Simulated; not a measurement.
Consider the redistribution: `F[B]([AlH2])[SiH3]` + `C[NH][AlH2]` → `[AlH2][NH][AlH2]` + `CB(F)[SiH3]`.

Isolated molecules relaxed with PBE0-D4/def2-TZVP; ΔE leaves out vibrations. CCSD(T)/CBS is the MP2 limit (def2-TZVPP, def2-QZVPP) plus CCSD(T) − MP2 in def2-TZVPP, frozen cores. DFT in def2-TZVPP.

CCSD(T)/CBS gives -2.50 eV.

**Question.** Another level gave -2.37 eV. Which?
A. ωB97X-V/def2-TZVPP
B. PBE0/def2-TZVPP
C. ωB97M-V/def2-TZVPP
D. B97M-V/def2-TZVPP

**Answer.** B. PBE0 -2.37, ωB97M-V -2.53, ωB97X-V -2.44, B97M-V -2.57 eV.

Largest T1 diagnostic among the species: 0.015.

From PBE to PBE0 (25 % exact exchange), in def2-TZVPP and without D4, ΔE moves by −0.08 eV. At CCSD(T), def2-SVP lies +0.08 eV from the extrapolated value and def2-TZVPP +0.01 eV.

CCSD(T)/CBS has its own doubt, a few kJ/mol and more with outer-core shells, so smaller differences from it don't rank the levels.

Wall-clock times of runs on species here: PBE0-D4/def2-TZVP vibrational analysis (4 runs), 60 s to 2.4 min each. They ran on 2 threads of Arm Neoverse V1 or Intel Xeon at 2.8 GHz (where recorded). Some shared hosts; development build.
